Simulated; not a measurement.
Q: All-electron calculation, scalar-relativistic Kohn-Sham, LDA (Slater exchange, VWN5 correlation), spin-polarised, spherical densities, finite nucleus; open shells are filled with parallel spins first (spin-orbit coupling, left out, can overturn this in heavy ions); Fermi nuclear charge, rms radius of each element as measured or else 0.836 A^(1/3) + 0.57 fm. Program: a radial shooting solver on a logarithmic mesh with Libxc functionals. Response by self-consistent Sternheimer equations with the Hartree and adiabatic LDA kernel, the relativistic mass of each level held fixed and spin-orbit coupling left out. For heavy and open-shell atoms this level of theory can miss by tens of per cent. Estimate the static dipole polarisabilities of Sb3+ ([Kr] 4d10 5s2) and Pm ([Xe] 4f5 6s2) and the C6 coefficients of the three pairs.

A: alpha = 10.01 and 181.3 bohr^3; C6 = 47.79 (Sb3+-Sb3+), 289.4 (Sb3+-Pm), 2938 (Pm-Pm) hartree bohr^6.

Of two timed runs behind this, the shorter took 2 s of wall time and the longer 3 s, on one thread (processor not recorded).
